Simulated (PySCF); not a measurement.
NICS in rings of unrelated molecules.

Probes without a nucleus sit at each ring's centroid and 1 Å off its mean plane on both sides; NICS is minus the shielding there, NICSzz its component along the normal. Level: GIAO PBE0/pcSseg-1 (PySCF, non-relativistic, gas phase) on the GFN2-xTB geometries, one conformer each. Atom numbers follow the mapped SMILES.

**Question.** Order these rings by mean NICS(1)zz, lowest (most negative) first (ppm).
A. ring C3–N4–N5–C6–O10 in `[CH:1]#[C:2][c:3]1[n:4][n:5][c:6]([CH:7]2[CH2:8][CH2:9]2)[o:10]1`
B. ring C2–N3–C4–C6–C7–P9 in `[CH3:1][c:2]1[n:3][c:4]([F:5])[cH:6][c:7]([F:8])[p:9]1`
C. ring C8–C9–C10 in `[CH3:1][CH2:2][CH2:3]/[C:4](=[N:5]/[NH:6][CH3:7])[CH:8]1[CH2:9][CH2:10]1`
D. ring C3–C5–C6–C7–Si8 in `[N:1]#[C:2][C@:3]1([F:4])[CH2:5][CH2:6][CH2:7][SiH2:8]1`
E. ring C8–C9–C10 in `[CH3:1]/[CH:2]=[N:3]\[N:4]([CH:5]([CH3:6])[CH3:7])[CH:8]1[CH2:9][CH2:10]1`
F. ring C3–C4–C5–C6–S7–C9 in `[N:1]#[C:2][C@@H:3]1[CH2:4][CH2:5][CH2:6][S@:7](=[O:8])[CH2:9]1`

**Answer.** A (-24.8), B (-23.4), C (-21.8), E (-20.7), D (-2.2), F (2.2).

```csv
SMILES,ring,NICS(0),NICS(1),NICS(1)zz,HOMA,rms pucker (Å),ring atoms with four or more neighbours
C#Cc1nnc(C2CC2)o1,5-membered ring with 2 N and O; formal bonds all aromatic,-9.8,-10.3,-24.8,0.41,0.00,0
Cc1nc(F)cc(F)p1,6-membered ring with N and P; formal bonds all aromatic,-9.5,-10.4,-23.4,0.85,0.00,0
CCC/C(=N/NC)C1CC1,3-membered carbocycle; formal bonds all single,-43.9,-8.6,-21.8,–,0.00,3
C/C=N\N(C(C)C)C1CC1,3-membered carbocycle; formal bonds all single,-41.6,-8.4,-20.7,–,0.00,3
N#C[C@]1(F)CCC[SiH2]1,5-membered ring with Si; formal bonds all single,-4.2,-3.7,-2.2,–,0.20,5
N#C[C@@H]1CCC[S@](=O)C1,6-membered ring with S; formal bonds all single,-5.0,-3.4,2.2,–,0.30,5
```

NICS(0) gives another order. The isotropic NICS(1) gives another order. HOMA uses Krygowski's 1993 parameters; it is left out where a ring has a four-coordinate atom, a triple bond, no multiple bond or a kind of bond without parameters. NICS(1) and NICS(1)zz are means over the two faces.

Time and hardware: 6 timed runs behind this (PBE0/pcSseg-1 NMR shielding; inputs of 13 to 26 atoms) took 36 s to 3.5 min of wall time each (median 1.7 min), on one thread of various Arm Neoverse and Intel Xeon processors (where recorded). Some hosts were shared, so the times are rough.
